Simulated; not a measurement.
Reactions of `CN[SiH2]C=O`.

Calculated with an electronic-structure code (gas phase, PBE0-D4/def2-TZVP geometries, no zero-point term in ΔE). CCSD(T)/CBS is the MP2 limit (def2-TZVPP, def2-QZVPP) plus CCSD(T) − MP2 in def2-TZVPP, frozen cores. This one scheme is used for every species. DFT in def2-TZVPP. B3LYP here is the variant with VWN-RPA as its local correlation; programs differ in this. Elements past krypton have def2 core potentials. For Ga, In outer-core shells are correlated without core-valence functions, which leaves a few kJ/mol of doubt a bond. Scalar relativity is left out up to krypton. One conformer a species, not always the lowest.

```
                                                                   reaction  PBE0-D4 (kJ/mol)  B3LYP-D4 (kJ/mol)  MP2/CBS(def2) (kJ/mol)  CCSD(T)/CBS(def2) (kJ/mol)
        `CN[SiH2]C=O` + `[OH][Zn][SiH3]` → `O=C[SiH2][Zn][OH]` + `CN[SiH3]`                 4                  4                       4                           4
                          `CN[SiH2]C=O` + `C=NBC` → `C=N[SiH2]NC` + `CBC=O`                62                 61                      48                          51
                `CN[SiH2]C=O` + `O[CH2][GaH2]` → `CN[SiH2][GaH2]` + `O=CCO`               -77                -64                     -58                         -61
                             `CN[SiH2]C=O` + CH₃SH → `O=C[SiH2]CS` + CH₃NH₂                48                 54                      51                          51
`CN[SiH2]C=O` + `[SiH3]B[CH2][InH2]` → `O=C[SiH2][CH2][InH2]` + `CNB[SiH3]`               -56                -61                     -44                         -49
```

Largest T1 diagnostic: 0.017, for `O=C[SiH2][Zn][OH]`.

Wall-clock times of runs on species here (6 to 13 atoms): PBE0-D4/def2-TZVPP single point (16 runs), 0.35 to 7 s each on 2 to 4 threads, plus one NVIDIA H100 GPU for one of the runs; PBE0-D4/def2-TZVP vibrational analysis (11 runs), 7.5 s to 5.1 min each on 2 to 4 threads, plus one NVIDIA H100 GPU for one of the runs. They ran on various AMD EPYC, Arm Neoverse and Intel Xeon processors (where recorded). Some hosts and some GPUs were shared, and the program was a development build.
